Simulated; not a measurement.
C3H12HfSSi⁺, that is (Me)3Hf-S-SiH3 with one electron fewer. The state is a doublet with charge 1. Geometry B3LYP-D4/def2-SVP, that of the neutral singlet; atoms count from 1.

```xyz
18

Hf    0.286   -0.356   -0.268
C    -1.589   -1.200    0.562
C     1.062   -1.871   -1.682
C    -0.247    1.413   -1.495
S     1.986    0.143    1.474
Si    0.688    1.558    2.430
H    -2.440   -0.502    0.458
H    -1.851   -2.127    0.015
H    -1.507   -1.464    1.633
H     0.333   -2.087   -2.486
H     1.282   -2.828   -1.171
H     1.997   -1.533   -2.168
H     0.392    2.292   -1.290
H    -1.297    1.724   -1.338
H    -0.132    1.166   -2.569
H     1.269    2.928    2.429
H    -0.593    1.596    1.644
H     0.360    1.148    3.823
```

In the def2 sets Hf takes a core potential; there is no spin–orbit coupling.

Estimate the Mulliken populations from the PBE0/def2-TZVP orbitals of the program.


```
atom  charge (e)  spin (α − β)  d electrons
 Hf1        1.04          0.02         1.85
  C2       -0.63          0.23            –
  C3       -0.70          0.00            –
  C4       -0.63          0.24            –
  S5       -0.18          0.47            –
 Si6        0.10         -0.02            –
  H7        0.21          0.00            –
  H8        0.21          0.00            –
  H9        0.20          0.00            –
 H10        0.19          0.00            –
 H11        0.19          0.00            –
 H12        0.19          0.00            –
 H13        0.20          0.00            –
 H14        0.21          0.00            –
 H15        0.21          0.00            –
 H16        0.07          0.03            –
 H17        0.05          0.00            –
 H18        0.07          0.03            –
```
Mulliken values depend strongly on the basis.

Where does the spin sit?

Summed by element: Hf 0.02, C 0.47, S 0.47, Si -0.02, H 0.06, of 1 unpaired in all. Largest on single atoms: S5 0.47, C4 0.24, C2 0.23.

And the Mayer bond orders between heavy atoms (over 0.3)?

Hf1–C2 0.89 (2.22 Å); Hf1–C3 1.04 (2.21 Å); Hf1–C4 0.89 (2.22 Å); Hf1–S5 0.98 (2.48 Å); S5–Si6 1.07 (2.15 Å).
